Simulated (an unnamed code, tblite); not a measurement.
Cost and result up the ladder for WCp2(SH)2 (C₁₀H₁₂S₂W) (25 atoms). Charge 0, multiplicity 1. Geometry: PBE-D4/def2-SVP.

```csv
atom,x (Å),y (Å),z (Å)
W1,-0.178,0.050,-0.169
C2,1.101,-1.492,0.904
C3,1.367,-1.651,-0.507
C4,0.170,-2.193,-1.088
C5,-0.816,-2.316,-0.082
C6,-0.274,-1.855,1.164
H7,1.837,-1.206,1.663
H8,2.322,-1.501,-1.023
H9,0.015,-2.389,-2.154
H10,-1.855,-2.621,-0.245
H11,-0.778,-1.872,2.137
C12,0.694,1.240,1.718
C13,-0.578,1.767,1.357
C14,-0.438,2.329,0.032
C15,0.927,2.163,-0.387
C16,1.617,1.479,0.642
H17,0.921,0.722,2.657
H18,-1.485,1.772,1.970
H19,-1.233,2.802,-0.551
H20,1.340,2.460,-1.356
H21,2.662,1.148,0.600
S22,-0.252,0.397,-2.583
H23,-1.606,0.427,-2.835
S24,-2.610,0.098,-0.259
H25,-2.870,0.243,-1.605
```

The unnamed code on 4 threads of Intel Xeon Platinum 8259CL on a shared host; xTB runs through tblite. Times are rough, summed over both states, and most runs start from the orbitals of an earlier one. PBE0-D4/def2-SVP serves as the yardstick here, not as an exact answer. The other state is a doublet.

In the def2 sets W takes a core potential; there is no spin–orbit coupling. The xTB rows come from tblite.

Raw xTB energies of ions are shifted by several eV.

| level | functions | wall time | vertical IE (eV) | difference from PBE0-D4/def2-SVP (eV) |
| --- | --- | --- | --- | --- |
| GFN1-xTB | 91 | – | 12.37 | 5.53 |
| GFN2-xTB | 79 | – | 11.20 | 4.37 |
| PBE-D4/def2-SVP | 268 | 31 s | 6.81 | -0.03 |
| PBE0-D4/def2-SVP | 268 | 43 s | 6.84 | 0.00 |
